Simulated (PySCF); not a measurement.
A series of substituents X on one scaffold: silaethenyl-X. Gas-phase values, no solvent. One relaxed conformer stands for each flexible species; it need not be the lowest. Strings in code marks are SMILES.

These are ωB97X-D3(BJ)/def2-TZVP // PBE0-D3(BJ)/def2-TZVP run with PySCF values and carry that method's errors. All candidates: neutral, multiplicity 1. Delta-SCF ions had no search for a lower state. Excitations are Tamm–Dancoff values on a coarser integration grid. The basis has no diffuse functions, so Rydberg states are missing or too high.

- HOMO: -8.69 eV
- T1 excitation (TDA): 2.69 eV
- vertical ionisation energy (Delta-SCF): 8.45 eV

### Question
Identify which member has these values.
A. `C=[SiH]C(C)C` (C–Si–C–C torsion 125°)
B. `C=[SiH]C1CC1` (C–Si–C–C torsion 0°)
C. `C#C[SiH]=C`
D. `C=[SiH]C#CC`

### Answer
C, `C#C[SiH]=C`. The others give `C=[SiH]C#CC`: -8.40 eV, 2.74 eV, 8.09 eV; `C=[SiH]C(C)C` (C–Si–C–C torsion 125°): -8.48 eV, 3.09 eV, 8.19 eV; `C=[SiH]C1CC1` (C–Si–C–C torsion 0°): -8.40 eV, 3.07 eV, 8.11 eV
